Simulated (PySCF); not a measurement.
# Telling isomers of C4H9N3Si apart by NMR

[PySCF 2.14.0 with density-fitted response routines: σ from GIAO-PBE0/pcSseg-1; geometry from GFN2-xTB; single conformer; isolated molecule; non-relativistic Hamiltonian; one averaged value for each set of equivalent atoms]

References, each an isolated molecule treated in the same way: ¹H, ¹³C vs TMS. Where no couplings were computed, multiplicities follow the n + 1 count of equivalent neighbours, and m marks all less simple cases (inequivalent or close neighbours, rings, F or P nearby). Shifts are as computed. Against solution values, carbons near 30 ppm lie about +3 ppm off and those near 130 ppm about +5 ppm (rms about the fit 2.1 ppm; single classes can miss by 10 ppm). Of 1328 compounds with measured shifts, 309 miss one by over three times the rms of a fit or turn the order of signals round; such compounds aren't used in these exercises. Signals without a measured value on file couldn't be tested in this way; 1H shifts scatter by 0.2 ppm about their fit, and single ones miss by 0.5 ppm.

(1) Tabulate the signals of `C[SiH](C)n1ccnn1`, `CCn1cc([SiH3])nn1` and their relative energies.

(2) What is the quickest way to tell C[SiH](C)n1ccnn1 from CCn1cc([SiH3])nn1?

Results:

(1) 
```json
{"SMILES": "C[SiH](C)n1ccnn1", "carbon types": "2×CH 2×CH3", "δC": "136.2, 133.7, -0.4", "δH": "7.83 (m, 1H), 7.69 (m, 1H), 5.51 (sept, 1H), 0.60 (d, 6H)", "E rel. (kcal/mol)": "0.0"}
{"SMILES": "CCn1cc([SiH3])nn1", "carbon types": "1×C 1×CH 1×CH2 1×CH3", "δC": "140.3, 136.2, 46.0, 20.8", "δH": "7.74 (s, 1H), 4.62 (s, 3H), 4.56 (q, 2H), 1.48 (t, 3H)", "E rel. (kcal/mol)": "29.8"}
```

Energies are electronic energies at PBE0/pcSseg-1 on these geometries, without zero-point or thermal terms, each for the one conformer computed, which needn't be the lowest.

(2) Count the carbon signals: 3 against 4. The first has a methyl carbon bonded to Si (CH3) at -0.4 ppm, the second a substituted aromatic carbon next to a ring nitrogen (C) at 140.3 ppm. Their most deshielded carbons lie at 136.2 and 140.3 ppm.

Run times: of two timed runs behind this (PBE0/pcSseg-1 NMR shielding; inputs of 17 atoms), the shorter took 26 s of wall time and the longer 78 s, on one thread of Arm Neoverse V1 (where recorded). Some hosts were shared with other jobs, which can slow a run.
